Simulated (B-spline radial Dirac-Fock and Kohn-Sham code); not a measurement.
**Ionisation of each subshell: Ds⁹⁰⁺**

System: the Ds⁹⁰⁺ ion, 1s2 2s2 2p6 3s2 3p6 3d2 (predicted ground configuration); nuclear rms radius 6.0522 fm (A = 282).

Input file task.json (cfg lists n, l and occupation; rrms is the nuclear radius in fm):

```json
{"items": [{
  "Z": 110,
  "q": 90,
  "cfg": [[1, 0, 2], [2, 0, 2], [2, 1, 6], [3, 0, 2], [3, 1, 6], [3, 2, 2]],
  "A": 282,
  "rrms": 6.0522,
  "do": ["binding"]
}]}
```

Launch: `python xray_run.py task.json out`

These are calculated numbers from a B-spline atomic structure program; the model is Dirac-Fock ΔSCF + Breit + QED. No correlation. Energies are counted from the vacuum level.

All terms are in eV, carry their sign (relaxation lowers the binding energy) and add up to the binding energy; ⟨r⟩ is the mean radius of the orbital in the initial state.

```
subshell  −ε (Koopmans)  relaxation     Gaunt  retardation  self-energy  vacuum polarisation  binding energy  ⟨r⟩ (bohr)
      1s       191911.1      -55.89  -1015.46        97.65      -748.23               252.54        190441.7       0.010
      2s        45542.1      -13.74   -137.52        11.49      -143.52                48.58         45307.4       0.041
   2p1/2        44557.8      -19.10   -220.92        13.11       -30.58                11.51         44311.8       0.032
   2p3/2        34640.9      -11.72   -117.86        30.72       -13.82                -1.08         34527.1       0.045
      3s        17526.9       -1.87    -34.98         3.77       -36.46                12.81         17470.1       0.106
   3p1/2        17111.0       -2.54    -54.06         3.52        -9.23                 3.51         17052.2       0.098
   3p3/2        14462.8       -1.50    -30.05         8.93        -4.99                -0.30         14434.9       0.118
      3d        13702.8       -1.95    -17.25         3.43         0.36                -0.31         13687.1       0.105
```

For the deepest level, K (1s), the Breit terms make up -0.482 % of the binding energy, QED -0.260 % and orbital relaxation -0.029 %.

Going to the tabulated ground configuration of the next ion removes an electron from M4,5 (3d), computed at 13687.1 eV. NIST lists 14000 ± 300 eV as the ionisation energy of this species (theoretical), +312.91 eV from the computed value. Where a p, d or f shell is open in either ion the computed value averages over both j values and all terms, while the table refers to the lowest levels; that difference holds spin-orbit splitting (largest in heavy or highly charged ions), term energies where several electrons share open shells, and correlation, and it can reach 10 % or more.
